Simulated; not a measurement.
The numbers below are computed, except where a source is named.
Species: H I. Configuration: 1s1.

Level of theory: Dirac Kohn-Sham, PBE, spin-unpolarised, spherical densities, point nucleus (a radial shooting solver on a logarithmic mesh with Libxc functionals).

Energy parts (hartree):
| part | energy |
|---|---|
| total | -0.45893 |
| kinetic | 0.44727 |
| electron-nucleus | -0.94465 |
| Hartree | 0.28982 |
| exchange-correlation | -0.25137 |

Orbitals (lengths in bohr, moments of r in powers of bohr; <r^-3> diverges for s and p1/2):
| orbital | occ. | eigenvalue (hartree) | <r^-3> | <1/r> | <r^4> |
|---|---|---|---|---|---|
| 1s1/2 | 1 | -0.23860 | - | 0.9447 | 36.71 |

The highest occupied level is 1s1/2 at -6.493 eV. Summed over all electrons, <r^2> = 3.663 bohr^2, which gives a Langevin (diamagnetic) susceptibility term of -2.9 x 10^-6 cm^3/mol. The density falls to 0.001 e/bohr^3 at r = 2.99 bohr.

Run time: the run behind this took 0.03 s (wall time) on one thread (processor not recorded).
